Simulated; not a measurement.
The gradient vanishes at this geometry of [AlH3]+.

```xyz
4

Al    -0.4032     0.0000     0.0000
H     -0.5952     0.0000     1.5644
H     -0.5952     0.0000    -1.5644
H      1.5937     0.0000     0.0000
```
Charge +1, spin multiplicity 2.

Problem. A frequency calculation with PBE/def2-TZVP, unrestricted follows. What does it show?

Solution. First-order saddle, 163i cm⁻¹. Harmonic wavenumbers (cm⁻¹): 163i, 512, 517, 621, 1897, 1976. The lowest imaginary mode moves mainly H4, H2, H3. Stepping along it and relaxing lowers the energy by 11.85 kJ/mol: it rearranges (formed Al1–H4), and the centre is planar with angles of 65°, 148° and 148° (that point against this one: Al–H 1.56/1.68 against 1.58/2.00 Å; sorted bond angles differing by up to 51°, perhaps another electronic state), and the point group is then C2v (minimum). At the final point <S²> = 0.76.
